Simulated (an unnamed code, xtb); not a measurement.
One start, two levels: CH7Si2 (intended: SMILES [SiH3][CH][SiH3]), every atom displaced at random, sigma 0.20 A.

```xyz
10

Si    -0.2252     1.2676    -0.8536
C      0.1296    -0.3120     0.0252
Si     0.1627    -1.1809     1.0986
H      0.6624     1.8340    -2.1439
H     -1.7742     1.6651    -1.0839
H      0.2796     2.3311     0.1555
H      0.8093    -0.6928    -1.2932
H      1.4504    -2.2037     1.1077
H     -1.3606    -2.6191     0.9335
H     -0.1340    -0.0893     2.0543
```
Charge 0, spin multiplicity 2.

With GFN2-xTB in xtb 6.7.1 the first stationary point (minimum) lies 1159.5 kJ/mol below the start; the intended bonds are there.

What does PBE0/def2-TZVP, unrestricted in the unnamed code give from the same start?

The same connectivity: the first stationary point (minimum) lies 829.2 kJ/mol below the start; the intended bonds are there; point group C2v.
Distances (Å): Si1–C2 1.846, Si1–H4 1.490, Si1–H5 1.490, Si1–H6 1.486, C2–Si3 1.846, C2–H7 1.091, Si3–H8 1.490, Si3–H9 1.490, Si3–H10 1.486; angles (°): C2–Si1–H4 110.4, C2–Si1–H5 110.4, C2–Si1–H6 110.6, H4–Si1–H5 107.5, H4–Si1–H6 108.9, H5–Si1–H6 108.9, Si1–C2–Si3 127.9, Si1–C2–H7 116.0, Si3–C2–H7 116.1, C2–Si3–H8 110.4, C2–Si3–H9 110.4, C2–Si3–H10 110.6, H8–Si3–H9 107.5, H8–Si3–H10 108.9 (the first ones only). GFN2-xTB: This xTB method has no spin polarisation; the multiplicity only sets the occupations.
PBE0: Another start of this set ends 59.3 kJ/mol lower at this level (C[SiH][SiH3]; C1).
PBE0: <S²> = 0.75. Bonds are judged by distance (1.2 times the sum of covalent radii, 1.32 for bridging hydrogen, 1.5 where pieces are held stiffly; atoms across a flat four-ring of two O, N, S or halogen bridges, and doubly bridged s-block atoms, are not joined).
